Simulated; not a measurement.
Trend from Ne4+ to Rn4+: ionisation energy by Delta-SCF between NIST ground configurations, and size. All-electron calculation, Dirac Kohn-Sham, LDA (Slater exchange, Perdew-Wang correlation), spin-unpolarised, spherical densities, finite nucleus; open shells fill j = l - 1/2 first; Fermi nuclear charge, rms radius of each element as measured or else 0.836 A^(1/3) + 0.57 fm. Program: a radial shooting solver on a logarithmic mesh with Libxc functionals.

\begin{tabular}{lrrrrrrr}
species & configuration & IE (eV) & NIST (eV) & kind & -e(HOMO) (eV) & outermost & <r> outermost (bohr) \\ \hline
Ne4+ & [He] 2s2 2p2 & 124.75 & 126.25 & exp. & 109.32 (2p1/2) & 2s1/2 & 0.767 \\
Ar4+ & [Ne] 3s2 3p2 & 73.971 & 74.8 & semi-emp. & 65.757 (3p1/2) & 3p1/2 & 1.33 \\
Kr4+ & [Ar] 3d10 4s2 4p2 & 64.227 & 64.7 & semi-emp. & 57.282 (4p1/2) & 4p1/2 & 1.58 \\
Xe4+ & [Kr] 4d10 5s2 5p2 & 55.048 & 54.1 & semi-emp. & 49.240 (5p1/2) & 5p1/2 & 1.89 \\
Rn4+ & [Hg] 6p2 & 53.988 & 53 & theory & 48.349 (6p1/2) & 6p1/2 & 1.96 \\
\end{tabular}

Reference values: NIST Atomic Spectra Database (exp. = measured, semi-emp. = semi-empirical, theory = theoretical value adopted there). Spin polarisation and multiplet splitting are left out, so open shells lie too high by an amount that depends on their filling.

Beside tabulated values, note that spin-unpolarised runs miss the spin-polarisation part of the exchange energy of open shells.

Timing: 10 timed runs behind this took 0.03 to 0.17 s of wall time each (median 0.09 s), on one thread (processor not recorded).
